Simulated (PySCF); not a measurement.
# Telling isomers of C7H11NOSi apart by NMR

- geometry from GFN2-xTB
- σ from GIAO-PBE0/pcSseg-1
- code: PySCF 2.14
- in vacuum, single conformer, one averaged value for each set of equivalent atoms, no relativistic terms

δ = σ(ref) − σ, references computed at the same level: TMS for ¹H (σref 31.72) and ¹³C (σref 186.93). Where no couplings were computed, multiplicities follow the n + 1 count of equivalent neighbours, and m marks all less simple cases (inequivalent or close neighbours, rings, F or P nearby). Acid and N–H amide carbonyl carbons lie up to 10 ppm further downfield in solution (hydrogen bonding). Shifts are as computed. Against solution values, carbons near 30 ppm lie about +3 ppm off and those near 130 ppm about +5 ppm. Of 1309 compounds with measured shifts, 239 miss one by over three times the rms of a fit or turn the order of signals round; such compounds aren't used in these exercises. OH and NH positions are gas-phase values without hydrogen bonding to other molecules.

(1) Tabulate the signals of `C=C(C)[SiH2]O/C(C#N)=C/C`, `CCC1=CC(NC=O)=C[SiH2]1`, `O=CNC1=C[SiH2][C@H]2C[C@@H]1C2` and their relative energies.

(2) What is the quickest way to tell CCC1=CC(NC=O)=C[SiH2]1 from O=CNC1=C[SiH2][C@H]2C[C@@H]1C2?

(3) What is the quickest way to tell C=C(C)[SiH2]O/C(C#N)=C/C from O=CNC1=C[SiH2][C@H]2C[C@@H]1C2?

(4) What is the quickest way to tell C=C(C)[SiH2]O/C(C#N)=C/C from CCC1=CC(NC=O)=C[SiH2]1?

Results:

(1) 
```tsv
SMILES	carbon types	δC	δH	E rel. (kcal/mol)
C=C(C)[SiH2]O/C(C#N)=C/C	3×C 1×CH 1×CH2 2×CH3	143.6, 138.1, 135.3, 127.1, 119.3, 23.7, 17.3	6.39 (br s, 1H), 6.18 (br s, 1H), 5.62 (q, 1H), 5.05 (s, 2H), 2.16 (d, 3H), 1.92 (s, 3H)	11.4
CCC1=CC(NC=O)=C[SiH2]1	2×C 3×CH 1×CH2 1×CH3	163.0, 160.2, 158.6, 143.1, 97.1, 31.8, 13.7	8.40 (s, 1H), 8.15 (d, 1H), 6.46 (br, 1H), 4.51 (m, 2H), 4.43 (m, 1H), 2.63 (q, 2H), 1.30 (t, 3H)	0.0
O=CNC1=C[SiH2][C@H]2C[C@@H]1C2	1×C 4×CH 2×CH2	173.6, 159.0, 91.3, 35.7, 34.7, 16.6	8.14 (d, 1H), 6.08 (br, 1H), 5.09 (m, 1H), 4.58 (m, 2H), 4.32 (t, 1H), 2.72 (m, 2H), 1.81 (m, 1H), 1.77 (m, 2H)	5.5
```

Energies are electronic energies at PBE0/pcSseg-1 on these geometries, without zero-point or thermal terms, each for the one conformer computed, which needn't be the lowest.

(2) Count the carbon signals: 7 against 6. The first has a methyl carbon (CH3) at 13.7 ppm, the second an allylic sp3 CH at 34.7 ppm. Their most deshielded carbons lie at 163.0 and 173.6 ppm.

(3) Count the carbon signals: 7 against 6. The first has a terminal =CH2 carbon at 138.1 ppm, the second an sp3 CH2 in a ring at 35.7 ppm. Their most deshielded carbons lie at 143.6 and 173.6 ppm. In the proton spectra the most deshielded non-exchanging signals are 6.39 (br s, 1H) and 8.14 (d, 1H).

(4) Both give the same number of carbon signals, but DEPT or the intensities differ. The first has a terminal =CH2 carbon at 138.1 ppm, the second an allylic sp3 CH2 at 31.8 ppm. Their most deshielded carbons lie at 143.6 and 163.0 ppm. In the proton spectra the most deshielded non-exchanging signals are 6.39 (br s, 1H) and 8.40 (s, 1H).

Cost: 3 timed runs behind this (PBE0/pcSseg-1 NMR shielding; inputs of 21 atoms) took 1.7 to 2.4 min of wall time each, on one thread of Arm Neoverse N1 or Intel Xeon at 2.5 GHz. The hosts were shared, so the times are rough.
